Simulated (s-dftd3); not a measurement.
C9H11, charge +1, singlet, geometry from GFN2-xTB (a state made from the parent by changing its charge); D3(op) for pbe (s-dftd3 1.4.0).

s-dftd3 was given this input:
```
$ s-dftd3 mol.xyz --op pbe --json dftd3.json --noedisp --grad

# file mol.xyz
20

C      2.73207347    -1.13644600     0.06690017
C      1.35931833    -0.58137755     0.03348589
C      0.17341678    -1.17588690     0.02039803
C     -1.13475097    -0.94398573    -0.01134151
C     -2.28867901    -1.87284303    -0.02201106
C     -1.27590113     0.46853450    -0.03358244
C     -0.19270348     1.33633332    -0.02435437
C     -0.41732952     2.81544485    -0.03940094
C      1.09051377     0.81622313     0.00910543
H      2.89885474    -1.76272288    -0.80911214
H      2.85846467    -1.75818708     0.95271055
H      3.47352687    -0.34365375     0.08147219
H     -3.22724893    -1.32807960    -0.05045356
H     -2.23002680    -2.52601092    -0.89215705
H     -2.26782739    -2.49911551     0.86939195
H     -2.29256184     0.83459859    -0.05752750
H     -0.83623378     3.13379833     0.91413886
H     -1.12590330     3.08571408    -0.81860138
H      0.51003340     3.35414579    -0.20430198
H      1.96317292     1.45353325     0.01924504
```

The log (banner, timings and long lists left out):

```
-----------------------------------
 s i m p l e   D F T - D 3  v1.4.0
-----------------------------------

Optimized power damping: pbe-D3(op)
--------------------
   s6        0.9183
   s8        0.0000
   s9        0.0000
   a1        0.2000
   a1        4.7500
  alp       14.0000
 beta        6.0000
--------------------

Dispersion energy:      -8.0652275925294E-03 Eh

Gradient norm:           1.1098007965740E-03 Eh/a0
--------------------------------------------------
     #    Z           dE/dx      dE/dy      dE/dz
--------------------------------------------------
     1    6 C    -7.311E-05  9.187E-05 -2.363E-06
     2    6 C    -5.756E-05  7.742E-05 -2.696E-06
     3    6 C    -1.012E-04  6.796E-04 -1.292E-05
     4    6 C     3.416E-05  8.745E-05 -8.402E-07
     5    6 C     4.357E-05  1.086E-04 -3.806E-07
     6    6 C     5.139E-04 -2.430E-04  1.146E-05
     7    6 C     2.308E-05 -1.728E-04  4.542E-06
     8    6 C     1.285E-05 -1.024E-04  1.059E-06
     9    6 C    -3.891E-04 -4.135E-04 -5.337E-06
    10    1 H     3.795E-05 -4.530E-05  1.482E-05
    11    1 H     3.678E-05 -4.484E-05 -1.256E-05
    12    1 H    -2.581E-05  2.734E-05 -1.406E-06
    13    1 H     1.696E-05  3.412E-05  1.315E-08
    14    1 H    -2.309E-05 -5.335E-05  1.409E-05
    15    1 H    -2.239E-05 -5.376E-05 -1.358E-05
    16    1 H    -1.360E-05  1.504E-05 -7.846E-06
    17    1 H    -3.677E-05  3.370E-05 -2.128E-05
    18    1 H    -4.535E-05 -1.062E-05  2.972E-05
    19    1 H     3.723E-05 -2.668E-05  1.010E-05
    20    1 H     3.148E-05  1.107E-05 -4.585E-06
--------------------------------------------------

Virial:
--------------------------------------------------
      component           x          y          z
--------------------------------------------------
          x      -2.186E-03 -2.813E-05 -6.103E-05
          y      -2.813E-05 -3.439E-03  1.350E-04
          z      -6.103E-05  1.350E-04 -1.796E-04
--------------------------------------------------

[Info] JSON dump of results written to 'dftd3.json'
```
